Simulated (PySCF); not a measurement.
A side-by-side comparison of computed properties.

First species: C₅H₆F₂OSi.
Atom-mapped SMILES: `[F:1][CH:2]([F:3])[c:4]1[cH:5][cH:6][c:7]([SiH3:8])[o:9]1` (hydrogens: H10 on C2; H11 on C5; H12 on C6; H13, H14, H15 on Si8)

Second species: C4H5FNP.
Bonds: C1–C2, C2–C3 (aromatic), C3–N4 (aromatic), N4–C5 (aromatic), C5–F6, C5–P7 (aromatic), C2–P7 (aromatic). Hydrogens: H8, H9, H10 on C1; H11 on C3; H12 on N4.

Levels: CAM-B3LYP/def2-SVPD for dipole moment, HOMO energy, LUMO energy, HOMO–LUMO gap, static isotropic polarisability and electronic spatial extent ⟨r²⟩ about the centre of nuclear charge; TDDFT CAM-B3LYP/def2-SVPD for lowest singlet excitation; TDA CAM-B3LYP/def2-SVPD for lowest triplet excitation (Tamm–Dancoff); GFN2-xTB for rotational constant A and rotational constant C. Geometries: GFN2-xTB. Each species is one conformer at its optimised geometry, gas phase, non-relativistic unless stated; the electronic structure was computed with PySCF and density fitting.

The conformers computed, where there is a choice (atom-mapped SMILES and torsion angles):
- `[F:1][CH:2]([F:3])[c:4]1[cH:5][cH:6][c:7]([SiH3:8])[o:9]1`: F1–C2–C4–C5 59°

```
                                                         property    column X   column Y
                                                    dipole moment      2.38 D     3.30 D
                                                      HOMO energy    -8.42 eV   -7.57 eV
                                                      LUMO energy     0.20 eV    0.85 eV
                                                    HOMO–LUMO gap     8.62 eV    8.42 eV
                                        lowest singlet excitation     5.77 eV    5.53 eV
                         lowest triplet excitation (Tamm–Dancoff)     3.70 eV    3.51 eV
                                  static isotropic polarisability     89.2 au    76.7 au
electronic spatial extent ⟨r²⟩ about the centre of nuclear charge  1757 bohr²  866 bohr²
                                            rotational constant A   3.625 GHz  4.905 GHz
                                            rotational constant C   0.623 GHz  1.303 GHz
```

Question: Which column belongs to which species?

Answer: Column X is the first species and column Y the second. The first has 15 atoms and 76 electrons, the second 12 and 60.

Question: How does each property change from the first species to the second?

Answer: dipole moment +0.92 D; HOMO energy +0.85 eV; LUMO energy +0.65 eV; HOMO–LUMO gap -0.20 eV; lowest singlet excitation -0.24 eV; lowest triplet excitation (Tamm–Dancoff) -0.19 eV; static isotropic polarisability -12.5 au; electronic spatial extent ⟨r²⟩ about the centre of nuclear charge -891 bohr²; rotational constant A +1.280 GHz; rotational constant C +0.680 GHz.

On the first: A dipole of 2.38 D is allowed in Cs, and pure rotational transitions are dipole-allowed. The dipole matches unit charges of opposite sign 0.49 Å apart (1 e·Å = 4.8032 D).

On the second: The principal polarisabilities are 52.4, 85.7 and 92.0 au; their mean is the isotropic value. In atomic units the dipole is 1.30 e·bohr (1 au = 2.5417 D).

Timing: of two timed runs behind this (TDDFT CAM-B3LYP/def2-SVPD; inputs of 12 to 15 atoms), the shorter took 31 s of wall time and the longer 32 s, on one thread of AMD EPYC 9R45 or Intel Xeon Platinum 8488C. The hosts were shared with other jobs.
